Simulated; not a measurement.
Reactions of CH₇BN₂O (`NCB(N)O`).

Gas-phase electronic energies from the program, PBE0-D4/def2-TZVP geometries. CCSD(T)/CBS adds triple-zeta CCSD(T) − MP2 to the extrapolated MP2 energy (def2 sets, frozen cores). This one scheme is used for every species. Functionals use def2-TZVPP. def2 core potentials past Kr. For Ge, Se, Te outer-core shells are correlated without core-valence functions, which leaves a few kJ/mol of doubt a bond. Scalar relativity is left out up to krypton. Each species was taken in one conformer, which may not be the lowest.

| reaction | ωB97M-V (eV) | CCSD(T)/CBS(def2) (eV) |
| --- | --- | --- |
| `NCB(N)O` + H₂Te → `NB(O)[TeH]` + CH₃NH₂ | -0.18 | -0.28 |
| `NCB(N)O` + `CC` → `CCB(N)O` + CH₃NH₂ | 0.22 | 0.19 |
| `NCB(N)O` + `CB(C)[SeH]` → `NB(O)[SeH]` + `CB(C)CN` | 0.49 | 0.52 |
| `NCB(N)O` + H₂ → `CB(N)O` + NH₃ | -1.01 | -1.04 |
| `NCB(N)O` + H–F → `NB(O)F` + CH₃NH₂ | -1.28 | -1.23 |
| `NCB(N)O` + `C=N` → `C=NB(N)O` + CH₃NH₂ | -0.36 | -0.37 |
| `NCB(N)O` + `F[SiH2][GeH2][SiH3]` → `NB(O)[SiH2]F` + `N[CH2][GeH2][SiH3]` | 0.69 | 0.67 |
| `NCB(N)O` + `[NH2][AlH2]` → `NC[NH][AlH2]` + `NBO` | 0.65 | 0.64 |
| `NCB(N)O` + `NCF` → `NB(O)NCF` + CH₃NH₂ | -0.66 | -0.68 |
| `NCB(N)O` + `C[SiH2]N` → `C[SiH](N)CN` + `NBO` | 0.09 | 0.09 |

Largest T1 diagnostic: 0.013, for `NB(O)[SiH2]F`.

Wall-clock times of runs on species here (2 to 15 atoms): PBE0-D4/def2-TZVPP single point (26 runs), 0.05 to 4.3 s each; PBE0-D4/def2-TZVP vibrational analysis (21 runs), 0.15 s to 3.2 min each. They ran on 2 to 4 threads of various AMD EPYC, Arm Neoverse and Intel Xeon processors (where recorded). Some hosts were shared, and the program was a development build.
